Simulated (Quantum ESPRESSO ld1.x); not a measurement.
ld1.x (Quantum ESPRESSO 7.5) input

```
 &input
    atom='No',
    iswitch=1,
    rel=2,
    dft='EV93',
    config='[Xe] 4f14 5d10 5f14 6s1 6p6 7s1 6d1 7p0 6f0 7d0',
    rel_dist='average',
    lsmall=.true.,
    prefix='ld1',
    max_out_wfc=37,
    file_charge='ld1.rho',
 /
```

Command: `OMP_NUM_THREADS=1 ld1.x < ld1.in > ld1.out`

Output (excerpt):

```
     Program LD1 v.7.5 starts

     --------------------------- All-electron run ----------------------------

     dirac relativistic calculation

     atomic number is102.00
     dft =EV93   lsd =0 sic =0 latt =0  beta=0.20 tr2=1.0E-14
     Exchange-correlation= EV93
                           (   1   4  25   0   0   0   0)
     mesh =2155 r(mesh) = 100.18587 a.u. xmin = -8.00 dx = 0.00800
     1 Ry =  13.60569312 eV, c = 137.03599908

     n l j   nl                  e(Ry)          e(Ha)          e(eV)
     Spin orbit split results
     1 0 0.5 1S 1( 2.00)    -11026.3468     -5513.1734   -150021.0910
     2 0 0.5 2S 1( 2.00)     -2145.5494     -1072.7747    -29191.6864
     2 1 0.5 2P 1( 2.00)     -2072.9462     -1036.4731    -28203.8700
     2 1 1.5 2P 1( 4.00)     -1595.4843      -797.7422    -21707.6699
     3 0 0.5 3S 1( 2.00)      -559.0064      -279.5032     -7605.6690
     3 1 0.5 3P 1( 2.00)      -526.5281      -263.2640     -7163.7797
     3 1 1.5 3P 1( 4.00)      -413.5321      -206.7660     -5626.3906
     4 0 0.5 4S 1( 2.00)      -151.0004       -75.5002     -2054.4650
     4 1 0.5 4P 1( 2.00)      -136.0339       -68.0170     -1850.8357
     4 1 1.5 4P 1( 4.00)      -105.0866       -52.5433     -1429.7765
     3 2 1.5 3D 1( 4.00)      -365.3398      -182.6699     -4970.7007
     3 2 2.5 3D 1( 6.00)      -344.0348      -172.0174     -4680.8321
     5 0 0.5 5S 1( 2.00)       -35.4702       -17.7351      -482.5965
     5 1 0.5 5P 1( 2.00)       -29.2690       -14.6345      -398.2249
     5 1 1.5 5P 1( 4.00)       -21.1642       -10.5821      -287.9543
     4 2 1.5 4D 1( 4.00)       -82.3303       -41.1651     -1120.1602
     4 2 2.5 4D 1( 6.00)       -76.9149       -38.4574     -1046.4802
     4 3 2.5 4F 1( 6.00)       -46.9312       -23.4656      -638.5309
     4 3 3.5 4F 1( 8.00)       -45.4089       -22.7044      -617.8192
     5 2 1.5 5D 1( 4.00)       -12.3055        -6.1528      -167.4253
     5 2 2.5 5D 1( 6.00)       -11.1187        -5.5593      -151.2771
     5 3 2.5 5F 1( 6.00)        -1.3576        -0.6788       -18.4707
     5 3 3.5 5F 1( 8.00)        -1.1812        -0.5906       -16.0708
     6 0 0.5 6S 1( 1.00)        -5.4976        -2.7488       -74.7988
     6 1 0.5 6P 1( 2.00)        -3.6343        -1.8172       -49.4472
     6 1 1.5 6P 1( 4.00)        -2.3707        -1.1854       -32.2556
     7 0 0.5 7S 1( 1.00)        -0.7939        -0.3969       -10.8012
     6 2 1.5 6D 1( 0.40)        -0.5849        -0.2925        -7.9586
     6 2 2.5 6D 1( 0.60)        -0.5273        -0.2637        -7.1749
     7 1 0.5 7P 1( 0.00)        -0.5129        -0.2564        -6.9784
     7 1 1.5 7P 1( 0.00)        -0.4280        -0.2140        -5.8234
     6 3 2.5 6F 1( 0.00)        -0.1090        -0.0545        -1.4834
     6 3 3.5 6F 1( 0.00)        -0.1087        -0.0544        -1.4796
     7 2 1.5 7D 1( 0.00)        -0.1940        -0.0970        -2.6397
     7 2 2.5 7D 1( 0.00)        -0.1831        -0.0916        -2.4914
     Averaged results
     1 0     1S 1( 2.00)    -11026.3468     -5513.1734   -150021.0910
     2 0     2S 1( 2.00)     -2145.5494     -1072.7747    -29191.6864
     2 1     2P 1( 6.00)     -1754.6383      -877.3191    -23873.0699
     3 0     3S 1( 2.00)      -559.0064      -279.5032     -7605.6690
     3 1     3P 1( 6.00)      -451.1974      -225.5987     -6138.8536
     4 0     4S 1( 2.00)      -151.0004       -75.5002     -2054.4650
     4 1     4P 1( 6.00)      -115.4024       -57.7012     -1570.1296
     3 2     3D 1(10.00)      -352.5568      -176.2784     -4796.7796
     5 0     5S 1( 2.00)       -35.4702       -17.7351      -482.5965
     5 1     5P 1( 6.00)       -23.8658       -11.9329      -324.7112
     4 2     4D 1(10.00)       -79.0810       -39.5405     -1075.9522
     4 3     4F 1(14.00)       -46.0613       -23.0306      -626.6957
     5 2     5D 1(10.00)       -11.5934        -5.7967      -157.7364
     5 3     5F 1(14.00)        -1.2568        -0.6284       -17.0993
     6 0     6S 1( 1.00)        -5.4976        -2.7488       -74.7988
     6 1     6P 1( 6.00)        -2.7919        -1.3960       -37.9861
     7 0     7S 1( 1.00)        -0.7939        -0.3969       -10.8012
     6 2     6D 1( 1.00)        -0.5504        -0.2752        -7.4884
     7 1     7P 1( 0.00)        -0.4563        -0.2282        -6.2084
     6 3     6F 1( 0.00)        -0.1089        -0.0544        -1.4812
     7 2     7D 1( 0.00)        -0.1875        -0.0937        -2.5507

     final scf error:  6.0E-15 reached in  38 iterations

     Etot =  -73628.812703 Ry,  -36814.406352 Ha,-1001771.030654 eV

     Ekin =   97086.752199 Ry,   48543.376099 Ha, 1320932.556723 eV
     Encl = -196493.513090 Ry,  -98246.756545 Ha,-2673430.439760 eV
     Eh   =   26955.607002 Ry,   13477.803501 Ha,  366749.716816 eV
     Exc  =   -1177.658814 Ry,    -588.829407 Ha,  -16022.864432 eV

     normalization and overlap integrals

     s(1S/1S) =  1.000000  <r> =   0.0116  <r2> =    0.0002  r(max) =   0.0066
     s(2S/2S) =  1.000000  <r> =   0.0477  <r2> =    0.0028  r(max) =   0.0407
     s(2P/2P) =  1.000000  <r> =   0.0380  <r2> =    0.0019  r(max) =   0.0291
     s(2P/2P) =  1.000000  <r> =   0.0497  <r2> =    0.0030  r(max) =   0.0388
     s(3S/3S) =  1.000000  <r> =   0.1250  <r2> =    0.0181  r(max) =   0.1161
     s(3P/3P) =  1.000000  <r> =   0.1168  <r2> =    0.0161  r(max) =   0.1072
     s(3P/3P) =  1.000000  <r> =   0.1377  <r2> =    0.0221  r(max) =   0.1278
     s(4S/4S) =  1.000000  <r> =   0.2695  <r2> =    0.0822  r(max) =   0.2585
     s(4P/4P) =  1.000000  <r> =   0.2665  <r2> =    0.0810  r(max) =   0.2544
     s(4P/4P) =  1.000000  <r> =   0.3059  <r2> =    0.1063  r(max) =   0.2914
     s(3D/3D) =  1.000000  <r> =   0.1180  <r2> =    0.0164  r(max) =   0.0982
     s(3D/3D) =  1.000000  <r> =   0.1240  <r2> =    0.0179  r(max) =   0.1022
     s(5S/5S) =  1.000000  <r> =   0.5459  <r2> =    0.3334  r(max) =   0.5226
     s(5P/5P) =  1.000000  <r> =   0.5617  <r2> =    0.3546  r(max) =   0.5353
     s(5P/5P) =  1.000000  <r> =   0.6442  <r2> =    0.4660  r(max) =   0.6084
     s(4D/4D) =  1.000000  <r> =   0.2991  <r2> =    0.1030  r(max) =   0.2778
     s(4D/4D) =  1.000000  <r> =   0.3102  <r2> =    0.1106  r(max) =   0.2891
     s(4F/4F) =  1.000000  <r> =   0.2920  <r2> =    0.0990  r(max) =   0.2405
     s(4F/4F) =  1.000000  <r> =   0.2973  <r2> =    0.1024  r(max) =   0.2444
     s(5D/5D) =  1.000000  <r> =   0.7009  <r2> =    0.5580  r(max) =   0.6434
     s(5D/5D) =  1.000000  <r> =   0.7287  <r2> =    0.6032  r(max) =   0.6643
     s(5F/5F) =  1.000000  <r> =   1.0099  <r2> =    1.2448  r(max) =   0.7734
     s(5F/5F) =  1.000000  <r> =   1.0463  <r2> =    1.3456  r(max) =   0.7922
     s(6S/6S) =  1.000000  <r> =   1.1990  <r2> =    1.6074  r(max) =   1.0997
     s(6P/6P) =  1.000000  <r> =   1.3315  <r2> =    1.9963  r(max) =   1.1818
     s(6P/6P) =  1.000000  <r> =   1.6099  <r2> =    2.9280  r(max) =   1.3980
     s(7S/7S) =  1.000000  <r> =   3.3512  <r2> =   12.6941  r(max) =   2.8721
     s(6D/6D) =  1.000000  <r> =   2.6967  <r2> =    8.7544  r(max) =   1.9720
     s(6D/6D) =  1.000000  <r> =   2.9398  <r2> =   10.4261  r(max) =   2.1192
     s(7P/7P) =  1.000000  <r> =   4.3029  <r2> =   20.9494  r(max) =   3.5931
     s(7P/7P) =  1.000000  <r> =   5.0738  <r2> =   28.7460  r(max) =   4.4595
     s(6F/6F) =  1.000000  <r> =   8.8381  <r2> =   88.6853  r(max) =   7.3231
     s(6F/6F) =  1.000000  <r> =   8.8614  <r2> =   89.1439  r(max) =   7.3231
     s(7D/7D) =  1.000000  <r> =   7.4569  <r2> =   62.9066  r(max) =   6.9242
     s(7D/7D) =  1.000000  <r> =   7.6586  <r2> =   66.9410  r(max) =   7.1494

     ------------------------ End of All-electron run ------------------------
```

Run on one thread of a shared host, so times are rough (Intel(R) Xeon(R) Processor @ 2.60GHz): 0.79 s of CPU time, 1.4 s wall, 38 iterations on 2155 mesh points.
